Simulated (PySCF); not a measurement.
## Electric field gradients and quadrupole coupling constants

Compound: C₃H₉FO₂Si₂.
SMILES with atom numbers: `[F:1]/[CH:2]=[CH:3]\[O:4][SiH2:5][O:6][CH2:7][SiH3:8]` (hydrogens: H9 on C2; H10 on C3; H11, H12 on Si5; H13, H14 on C7; H15, H16, H17 on Si8)

Cartesian coordinates in Å at the GFN2-xTB level; atoms count from 1:
```xyz
17
C3H9FO2Si2 angstrom
F     -3.555   -0.946    0.261
C     -3.717    0.385    0.087
C     -2.695    1.210   -0.080
O     -1.403    0.908   -0.106
Si    -0.680   -0.547    0.049
O      0.838   -0.025   -0.087
C      1.993   -0.828   -0.009
Si     3.454    0.393   -0.018
H     -4.751    0.683    0.102
H     -2.899    2.265   -0.214
H     -1.051   -1.448   -1.040
H     -0.931   -1.143    1.359
H      2.007   -1.523   -0.854
H      1.953   -1.442    0.896
H      3.393    1.172   -1.252
H      4.706   -0.368    0.049
H      3.330    1.268    1.146
```

Field gradients from the PBE0/pcSseg-1 density (PySCF, non-relativistic), principal values in atomic units, ordered |Vxx| ≤ |Vyy| ≤ |Vzz|:

| atom | Vxx | Vyy | Vzz |
| --- | --- | --- | --- |
| O4 | -0.6313 | -0.9519 | 1.5832 |
| O6 | -0.4622 | -1.2574 | 1.7196 |

Find the asymmetry η = (Vxx − Vyy)/Vzz and the couplings χ = eQV/h (234.96 MHz × Q in barn × V in au), with Q(17O) = −0.0256 b.

| atom | environment | nucleus | η | χzz (MHz) | χxx (MHz) | χyy (MHz) |
| --- | --- | --- | --- | --- | --- | --- |
| O4 | silyl ether oxygen | 17O | 0.20 | -9.52 | 3.80 | 5.73 |
| O6 | silyl ether oxygen | 17O | 0.46 | -10.34 | 2.78 | 7.56 |

What is Vzz at O4 in SI units (1 au = 9.71736 × 10²¹ V/m²)?

1.5832 au = 15.385 × 10²¹ V/m².

And the gradient at the other heavy atoms, for which no coupling is worked out here?

```tsv
atom	environment	Vzz (au)	η
F1	vinyl fluorine	2.934	0.01
C2	vinylic C–F carbon	0.505	0.46
C3	vinylic carbon bearing oxygen	-0.314	0.40
Si5	oxygen-bound silicon	-0.487	0.85
C7	sp3 carbon bound to oxygen	0.436	0.23
Si8	SiH3 silicon	0.138	0.39
```

Were the hydrogens deuterons (Q(2H) = 0.00286 b), χzz would run from 106 kHz (H11 and H12) to 222 kHz (H9).

Isolated species at its GFN2-xTB geometry (one conformer only). GFN2-xTB bond lengths can be off by several hundredths of an ångström, more for odd bonds, and the gradients follow them. The basis is small and wasn't made for field gradients, so the couplings can be 20 % off.

The PBE0/pcSseg-1 NMR shielding run behind this (17 atoms in its input) needed 72 s on one thread of Arm Neoverse N1, with a peak memory of 0.85 GiB. The host was shared with other jobs, which can slow a run.
